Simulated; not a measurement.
Ideal-gas functions of `[NH2][Ge]1([I])[O][AlH]1` at 298.15 K and 1 bar, from a frequency run at PBE0-D4/def2-TZVP.

Molar mass 259.53 g/mol, point group C1 (symmetry number 1), electronic degeneracy 1, moments of inertia 169.596, 668.003, 786.525 u Å². Harmonic wavenumbers (cm⁻¹, unscaled): 71, 84, 139, 167, 210, 234, 367, 420, 422, 475, 604, 715, 854, 876, 1555, 1963, 3553, 3662.

Use S(trans) = R[1.5 ln M + 2.5 ln T − 1.1517]; rotational temperatures θ = 24.2544 K / I; S(rot) = R[ln(√π/σ · √(T³/θAθBθC)) + 1.5]; for each mode x = 1.438777 ν̃/T, S = R[x/(eˣ − 1) − ln(1 − e⁻ˣ)] and H = RT x/(eˣ − 1); 1 cm⁻¹ = 0.0119627 kJ/mol; R = 8.31446 J/(mol·K).

Q: By hand: the entropy, in J/(mol·K).

A: Translation 178.2. Rotation: θ = 0.143, 0.0363, 0.0308 K, giving 124.6. Vibration, mode by mode: 17.26, 15.88, 11.79, 10.33, 8.55, 7.73, 4.57, 3.73, 3.70, 3.03, 1.85, 1.21, 0.70, 0.64, 0.04, 0.01, 0.00, 0.00, in all 91.0. Electronic 0.0. Sum 393.8 J/(mol·K).

Q: By hand: H − E and G − E in kJ/mol, counted from the electronic energy.

A: Zero-point energy ½ × 16371 × 0.0119627 = 97.9; thermal vibration 14.3; translation, rotation and pV give 4 RT = 9.9. H − E = 122.1 kJ/mol, and G − E = 122.1 − 298.15 × 393.8/1000 = 4.7 kJ/mol.

Vibration gives 23 % of the entropy, 44.9 J/(mol·K) of it from the modes under 150 cm⁻¹: soft modes count most, and the harmonic formula is weakest for them. The sum counts one conformer and one mirror image; others add a mixing term.

Wall times of runs on this molecule (8 atoms): PBE0-D4/def2-TZVP relaxation, 3.3 min; PBE0-D4/def2-TZVP vibrational analysis, 3.6 min. They ran on 4 threads (processor not recorded). The program was a development build.
